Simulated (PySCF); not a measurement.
**Electron correlation in Po+ (polonium, charge +1)**

Starting occupation: [Xe] 4f14 5d10 6s1 6p3 7s1, 6s1/2 with m_j = +1/2, 6p3/2 with m_j = -1/2, +1/2, +3/2, 7s1/2 with m_j = +1/2. All numbers are calculated (PySCF 2.14, X2C-1e with screened-nucleus spin-orbit coupling, Gaussian nucleus, in x2c-SVPall-2c with one added diffuse shell each of s, p type (8s12p7d2f, 93 functions)). Frozen: [Kr] 4d10 4f14; 23 electrons correlated; the 22 highest virtual spinors left out.

MP2 pair energies summed by pair of shells (mhartree):

```
 pair   energy  share (%)
5d-5d  -189.19       58.0
5d-6p   -38.26       11.7
5d-5p   -24.49        7.5
5p-5p   -16.71        5.1
5d-6s   -15.27        4.7
6p-6p    -9.82        3.0
6p-7s    -7.84        2.4
5d-5s    -6.40        2.0
5d-7s    -5.91        1.8
5p-6p    -4.12        1.3
5p-5s    -2.89        0.9
6p-6s    -1.86        0.6
5p-6s    -1.28        0.4
5s-5s    -0.93        0.3
5s-6p    -0.34        0.1
5s-6s    -0.24        0.1
5p-7s    -0.20        0.1
6s-7s    -0.13        0.0
5s-7s    -0.04        0.0
```

Total MP2 correlation energy: -325.93 mhartree.

The GHF reference relaxed away from the jj start to a determinant that is no pure jj level (⟨S²⟩ = 8.28, ⟨J²⟩ = 8.76); the energies belong to that determinant.

This basis was not built for core-valence correlation, so the inner-shell part is incomplete.

Cost: the PySCF run behind this took 1.4 s on one thread of Arm Neoverse V1. The host was shared with other jobs. Work shared with other runs, such as the integrals, isn't counted.
